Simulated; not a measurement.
Job for the program: R-B3LYP/def2-TZVPP on C4H6S (SMILES C=CSC=C).

Input:
```yaml
crystal:
  periodic: [false, false, false]
  atoms:
    - {symbol: C, position_ang: [-1.60921580, 0.54310359, 0.32958584]}
    - {symbol: C, position_ang: [-1.39642915, -0.19796920, -0.75328558]}
    - {symbol: S, position_ang: [-0.06355891, -1.25548227, -1.18197892]}
    - {symbol: C, position_ang: [1.34527961, -0.81229673, -0.23463780]}
    - {symbol: C, position_ang: [1.65273520, 0.31642228, 0.39666302]}
    - {symbol: H, position_ang: [-2.53479302, 1.09559780, 0.42193523]}
    - {symbol: H, position_ang: [-0.90891687, 0.61045866, 1.14746484]}
    - {symbol: H, position_ang: [-2.14961628, -0.24541657, -1.53280646]}
    - {symbol: H, position_ang: [2.05446394, -1.63324956, -0.25115732]}
    - {symbol: H, position_ang: [0.99925395, 1.17427671, 0.42709625]}
    - {symbol: H, position_ang: [2.61079732, 0.40455528, 0.89146239]}
basis:
  gaussian:
    orbitals: def2-TZVPP
hamiltonian:
  xc: {name: B3LYP}
scf: {lower_state_search: off}
```

Program output:

```
WARN dft: RAYON_NUM_THREADS=6 ignored (pool sized by the plan → 6); use --threads N
Functional definition: B3LYP
these checks for a lower state are left out or cut short: stability, starts, cluster_reference, orbital_swaps, neighbouring_geometries, increment
integrals: 0.18 GiB planned
1370 factors; their error is unknown
mean field: 1.62 GiB planned
mean field evaluation 1: about -15068.2425 eV, gradient 7.7e1 eV
mean field evaluation 2: about -15049.5918 eV, gradient 1.1e2 eV
mean field evaluation 4: about -15082.0232 eV, gradient 1.2e1 eV
mean field evaluation 8: about -15082.3825 eV, gradient 3.4e-1 eV
mean field evaluation 16: about -15082.3833 eV, gradient 6.1e-4 eV
mean field -15082.38332057 eV, -554.2673638243 hartree, gradient 1.6e-6 eV, S^2 0.000000; 0 other end points of the search recorded, 0 dependent functions left out
reference -15082.38358682 eV, -554.2673736089 hartree; 23, 23 occupied and 227, 227 virtual orbitals, 1370 factors
Total energy: -15082.38358682 eV, -554.2673736089 hartree
Checks for a lower state left out: stability, starts, cluster_reference, orbital_swaps, neighbouring_geometries, increment
```

Self-consistency was reached.

Cost: roughly 6 core-seconds.
